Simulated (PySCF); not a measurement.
Two species compared at the same levels of theory.

First species: C3H12OSi2.
Geometry (PBE0-D3(BJ)/def2-SVP, Å), atoms numbered from 1 in this order:
```xyz
18
C3H12OSi2 angstrom
C     -0.832   -0.935   -1.508
Si    -0.441    0.148   -0.030
C     -0.792   -0.766    1.568
C     -1.391    1.756   -0.106
O      1.187    0.544   -0.075
Si     2.728   -0.032    0.035
H     -1.901   -1.203   -1.530
H     -0.594   -0.416   -2.450
H     -0.251   -1.871   -1.483
H     -0.514   -0.154    2.440
H     -0.226   -1.710    1.624
H     -1.863   -1.012    1.655
H     -2.477    1.574   -0.094
H     -1.143    2.399    0.752
H     -1.148    2.310   -1.026
H      3.001   -1.039   -1.038
H      3.680    1.106   -0.117
H      2.959   -0.687    1.360
```

Second species: 1,2,3-pentatriene, C5H6.
SMILES with atom numbers: `[CH2:1]=[C:2]=[C:3]=[CH:4][CH3:5]` (hydrogens: H6, H7 on C1; H8 on C4; H9, H10, H11 on C5)

Geometry (PBE0-D3(BJ)/def2-SVP, Å), atoms numbered from 1 in this order:
```xyz
11
C5H6 angstrom
C      2.9289    0.1240    0.0060
C      1.6187    0.2742   -0.0269
C      0.3546    0.4279   -0.0593
C     -0.9591    0.5736   -0.0917
C     -1.9504   -0.5414   -0.0030
H      3.6014    0.9853   -0.0640
H      3.3859   -0.8662    0.1040
H     -1.3612    1.5914   -0.1915
H     -1.4558   -1.5167    0.0969
H     -2.6213   -0.3977    0.8606
H     -2.5924   -0.5636   -0.8996
```

Levels: PBE0/def2-SVPD for dipole moment, HOMO energy, LUMO energy, HOMO–LUMO gap, static isotropic polarisability and electronic spatial extent ⟨r²⟩ about the centre of nuclear charge; TDDFT PBE0/def2-SVPD for lowest singlet excitation; TDA PBE0/def2-SVPD for lowest triplet excitation (Tamm–Dancoff); ΔSCF PBE0/def2-SVPD for vertical ionisation energy; PBE0-D3(BJ)/def2-SVP for rotational constant A and rotational constant C. Geometries: PBE0-D3(BJ)/def2-SVP. All species are isolated and taken at one optimised geometry, non-relativistic unless stated. Electronic properties by PySCF.

Dipoles, sizes and rotational constants follow the conformer. The torsions of the flexible species, by atom-mapped SMILES:
- `[CH3:1][Si:2]([CH3:3])([CH3:4])[O:5][SiH3:6]`: C1–Si2–O5–Si6 -66°

Q: Which has the higher ⟨r²⟩?

A: The first: 1149 bohr² against 595 bohr², a difference of 554 bohr².

Q: Which of the two has the higher T1 energy, and by how much?

A: The first: 6.79 eV against 2.64 eV, a difference of 4.15 eV.

Q: Which has the higher S1 energy?

A: The first: 7.05 eV against 4.15 eV, a difference of 2.90 eV.

Q: Which of the two has the higher LUMO energy, and by how much?

A: The first: 0.17 eV against -1.39 eV, a difference of 1.56 eV.

Q: Which of the two has the higher rotational constant C, and by how much?

A: The second: 2.075 GHz against 1.294 GHz, a difference of 0.781 GHz.

Q: Which has the higher HOMO energy?

A: The second: -6.72 eV against -8.10 eV, a difference of 1.38 eV.

Q: Which of the two has the higher HOMO–LUMO gap, and by how much?

A: The first: 8.27 eV against 5.33 eV, a difference of 2.94 eV.

Q: Which of the two has the higher vertical ionisation energy, and by how much?

A: The first: 9.83 eV against 8.66 eV, a difference of 1.17 eV.

On the first: The vertical singlet–triplet gap S1 − T1 is 0.26 eV (TDDFT singlet less Tamm–Dancoff triplet; S1: HOMO→LUMO, weight 0.92; T1: HOMO→LUMO, weight 0.79). The ΔSCF ionisation energy exceeds −ε(HOMO) by 1.73 eV with PBE0.

On the second: In atomic units the dipole is 0.30 e·bohr (1 au = 2.5417 D). No computed singlet falls in the visible range (750 to 380 nm, 1.65 to 3.26 eV); S1 lies 0.89 eV above its blue end.

Wall times with 11 to 18 atoms in the input: PBE0-D3(BJ)/def2-SVP geometry optimisation (2 runs), 11 s to 1.8 min each; TDDFT PBE0/def2-SVPD (2 runs), 38 s to 4.2 min each. They ran on one thread (processor not recorded). Each time covers all that its run computed.
